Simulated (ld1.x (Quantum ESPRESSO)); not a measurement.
**Pseudopotential generation for cerium (Ce): PAW, PBE, scalar-relativistic.**

ld1.x (Quantum ESPRESSO) 7.5 input, shortened:

```
&input
   title='Ce', zed=58., rel=1, dft='PBE', iswitch=3,
   config='[Xe] 4f1 5d1 6s1 6p1'
 /
 &inputp
   pseudotype=3, lpaw=.true., tm=.true., lloc=-1, rcloc=2.75,
   nlcc=.true., new_core_ps=.true., rcore=1.10,
   which_augfun='BESSEL', rmatch_augfun=0.85
 /
8
5S  1  0   2.00   0.00  2.15  2.45  0.0
6S  2  0   1.00   0.00  2.15  2.45  0.0
5P  2  1   6.00   0.00  2.40  2.95  0.0
6P  3  1   1.00   0.00  2.40  2.95  0.0
5D  3  2   1.00   0.00  2.80  3.00  0.0
5D  3  2   0.00   0.20  2.80  3.00  0.0
4F  4  3   1.00   0.00  1.15  1.30  0.0
4F  4  3   0.00   2.90  1.15  1.30  0.0
 &test
   configts(1)='4f1 5s2 5p6 5d1 6s1 6p1'
 /
```

All-electron outer shells of the reference configuration (PBE, scalar-relativistic, ld1.x):

| shell | level (eV) | outermost node (bohr) | outermost maximum (bohr) |
| --- | --- | --- | --- |
| 4p | -212.20 | 0.33 | 0.62 |
| 4d | -111.62 | 0.31 | 0.66 |
| 5s | -41.73 | 0.75 | 1.37 |
| 5p | -24.34 | 0.81 | 1.55 |
| 4f | -6.51 | – | 0.71 |
| 6s | -4.37 | 1.81 | 3.68 |
| 5d | -3.96 | 0.92 | 2.15 |
| 6p | -1.87 | 2.14 | 4.84 |

Task: Is a potential produced?

Result: No. ld1.x (Quantum ESPRESSO) 7.5 stopped with "new_paw_hamiltonian: negative rho": the spherical valence density built from the smooth waves and the augmentation charge turned negative at some radius.

Time and hardware: the calculation behind this lasted 0.28 s of wall time on one thread (processor not recorded).
